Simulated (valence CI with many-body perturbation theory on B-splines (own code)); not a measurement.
Tl⁷⁶⁺: what the settings do

Calculated by relativistic CI+MBPT: three valence electrons over a frozen Dirac-Fock core [He], radial functions for each j: 6 s, 6 p, 5 d, 3 f, 1 g, with the one-electron correlation potential Σ1 (screened to all orders), the two-electron term Σ2, the three-electron term Σ3, Breit, model QED; selected single and double excitations, second order for the rest, scaled by the run's own slope (own B-spline code, finite nucleus).

No measured spectrum was set against this ion. As an estimate, large intervals hold to a few tenths of a per cent, small ones and those within an open d or f shell to about a per cent.

The reference run has the lowest level (2s^2 2p1/2) J=1/2 and an ionisation energy of 23247.9 eV. Its largest variational space holds 3196 state functions.

Levels are named by their leading jj configuration (3d3/2^4 stands for four electrons in 3d with j = 3/2), which in mixed levels can hold well under half, so a name can repeat and another be missing. Letters in brackets count levels of one name in rising energy.

Changed runs:
A. cutoff of virtual states (hartree) 13122 → 41640
B. screening of Σ1 on → off; factor on the speed of light 1 → 10; QED terms on → off
C. correlating orbitals by l 3 3 3 2 1 → 4 4 3 0 0
D. cutoff of virtual states (hartree) 13122 → 346.72 (bad on purpose)

Excitation energies of the reference run in eV, and shifts in cm⁻¹:

```tsv
Level	Reference	A	B	C	D
(2s 2p1/2^2) J=1/2	319.0	+223	-1411845	+152	+3692
(2s^2 2p3/2) J=3/2	2221.8	+194	-17781892	-77	-4915
(2s 2p1/2 2p3/2) J=3/2 [a]	2447.9	+396	-18528542	-741	-3337
(2s 2p1/2 2p3/2) J=5/2	2490.3	+404		+299	-2904
(2s 2p1/2 2p3/2) J=1/2	2574.2	+409		+599	-1606
(2s 2p1/2 2p3/2) J=3/2 [b]	2575.8	+407	-18666676	+1258	-1139
(2p1/2^2 2p3/2) J=3/2	2904.5	+571		+563	+2614
(2s 2p3/2^2) J=5/2	4687.4	+583		-246	-7769
(2s 2p3/2^2) J=1/2	4811.5	+589	-36040933	+853	-4703
(2s 2p3/2^2) J=3/2	4812.0	+591	-36003713	+1151	-5555
(2p1/2 2p3/2^2) J=3/2	5069.3	+747		-17	-4191
(2p1/2 2p3/2^2) J=5/2	5091.8	+748	-36895039	+1039	-3276
Ionisation energy (eV)	23247.9	+0.033	-2577.1	-0.15	-1.7
```

A blank means that the level has no clear partner in that run.

Cost: 5 timed runs behind this took 4 to 7.3 s of wall time each (median 4.3 s), on one thread of Arm Neoverse V2. The hosts were shared with other jobs.
